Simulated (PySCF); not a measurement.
Species: C4H7N2P.
Geometry (GFN2-xTB, Å), atoms numbered from 1 in this order:
```
atom  x, y, z in Å
C1    -1.4200   -1.0812   -0.4545
C2     0.0243   -0.7429   -0.3398
P3     1.3911   -1.7008   -0.8125
C4     2.3702   -0.3641   -0.2318
N5     1.7117    0.6554    0.2500
N6     0.4096    0.4376    0.1867
C7    -0.4775    1.4574    0.6739
H8    -1.5298   -2.0662   -0.9004
H9    -1.8970   -1.0874    0.5268
H10   -1.9418   -0.3548   -1.0796
H11    3.4445   -0.3234   -0.2429
H12    0.1379    2.2803    1.0307
H13   -1.1342    1.8118   -0.1231
H14   -1.0898    1.0777    1.4942
```

Method: TDDFT wB97X-D/def2-SVPD, vertical, gas phase, core orbitals frozen in the response in PySCF 2.14.0, density-fitted response routines.

Ground-to-excited transition dipoles (e·a0, same axes as the geometry; the sign carries no meaning), for the states with f of 0.002 or more among the lowest 8:

```csv
state,E (eV),μx,μy,μz
S1,5.681,-0.863,0.579,0.287
S2,5.927,0.008,-0.108,0.236
S3,5.999,0.071,0.204,0.090
S6,6.689,-0.545,-0.697,-0.303
S7,6.763,-0.011,0.193,-0.424
S8,7.270,-0.004,0.064,-0.144
```

(1) Work out the oscillator strengths.

(2) What is the point group, and which symmetry does each of these states have?

(3) Which bond between heavy atoms lies closest to the direction of the S1 transition dipole?

(4) What angle do the transition dipoles of S6 and S7 make?

(5) What peak molar absorption coefficient would the strongest computed level give as a lone Gaussian band 0.5 eV wide at half height?

## Answers

(1) f = (2/3) ΔE |μ|² with ΔE in hartree (27.2114 eV).

```csv
state,|μ|² (au),|μ| (D),f
S1,1.162,2.74,0.162
S2,0.068,0.66,0.010
S3,0.055,0.60,0.008
S6,0.875,2.38,0.143
S7,0.217,1.18,0.036
S8,0.025,0.40,0.004
```

(2) Cs. The ground state is totally symmetric, so the direction of μ fixes the label. Polarised normal to the mirror plane, so A″: S2, S7 and S8. Polarised in the mirror plane, so A′: S1, S3 and S6.

(3) C2–P3, at 1° from it; next N6–C7 at 15°.

(4) |cos θ| = |μa·μb| / (|μa| |μb|) = 0.00, so θ ≈ 90° (taken between 0 and 90°, since the signs are arbitrary).

(5) ε(max) = 2.175×10⁸ f / FWHM, with the width in cm⁻¹. S1: 2.175×10⁸ × 0.1617 / 4033 ≈ 8700 L mol⁻¹ cm⁻¹.

Cost: the TDDFT wB97X-D/def2-SVPD run behind this (14 atoms in its input) took 41 s on one thread (processor not recorded).
